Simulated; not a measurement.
Gas-phase electronic energies from the program, PBE0-D4/def2-TZVP geometries. CCSD(T)/CBS adds triple-zeta CCSD(T) − MP2 to the extrapolated MP2 energy (def2 sets, frozen cores). This one scheme is used for every species. Functionals use def2-TZVPP. One conformer a species, not always the lowest.

Reaction (ligand exchange at a B–S bond): `CSBS` + `BS` → `BSBS` + CH₃SH

CCSD(T)/CBS gives +0.27 eV.

**Question.** Another level gave +0.31 eV. Which?
A. HF/def2-TZVPP
B. r2SCAN0/def2-TZVPP
C. SCS-MP2/def2-TZVPP
D. LDA (SPW92)/def2-TZVPP

**Answer.** B. r2SCAN0 0.31, HF/def2-TZVPP 0.22, SCS-MP2/def2-TZVPP 0.26, LDA (SPW92) 0.37 eV.

Largest T1 diagnostic among the species: 0.015.

In def2-TZVPP, CCSD(T) changes the Hartree–Fock value by +0.06 eV (the triples alone add +0.01 eV) and MP2 changes it by +0.06 eV. At CCSD(T), def2-SVP lies +0.06 eV from the extrapolated value and def2-TZVPP +0.01 eV.

CCSD(T)/CBS has its own doubt, a few kJ/mol and more with outer-core shells, so smaller differences from it don't rank the levels.

Wall-clock times of runs on species here (5 to 9 atoms): CCSD(T)/def2-SVP single point (4 runs), 0.2 to 7 s each; PBE0-D4/def2-TZVP vibrational analysis (4 runs), 7.5 s to 3.9 min each. They ran on 2 to 4 threads of various AMD EPYC and Intel Xeon processors. The hosts were shared, and the program was a development build.
